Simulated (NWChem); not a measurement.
Molecule: BH$_{5}$S; SMILES of its parts B.S

```xyz
7

B      0.0095    -1.4340     0.0000
H      0.6165    -1.6560     1.0165
H      0.6165    -1.6560    -1.0165
H     -1.1625    -1.6971     0.0000
S      0.0887     0.6370     0.0000
H     -0.7689     0.9938     0.9811
H     -0.7689     0.9938    -0.9811
```
Atoms are numbered in this order, from 1.

All runs: NWChem. Medium grid unless said otherwise, to which SCAN and Minnesota functionals are sensitive. Structure relaxed at the B3LYP/6-31G* (spherical d) level. Total energies of different functionals are on different scales.

```
level              energy (Ha)  highest occupied level (eV)  orbital gap (eV)  dipole (D)
-----------------  -----------  ---------------------------  ----------------  ----------
B3LYP/def2-SVP       -425.8954                        -8.08              7.88        4.11
PBE/def2-SVP         -425.6378                   (withheld)              5.91        4.12
B3PW91/def2-SVP      -425.8337                        -8.10              7.92        4.13
PBE0/def2-SVP        -425.6868                        -8.31              8.35        4.16
N12/def2-SVP         -425.8408                        -6.75              5.87        4.10
M06-L/def2-SVP       -425.8731                        -7.22              6.42        4.06
HCTH/407/def2-SVP    -425.9507                        -7.09              5.94        4.10
B97-2/def2-SVP       -425.8938                        -8.08              8.02        4.11
```

### Question
What belongs in the gaps?

### Answer

- PBE/def2-SVP, highest occupied level (eV): -6.89
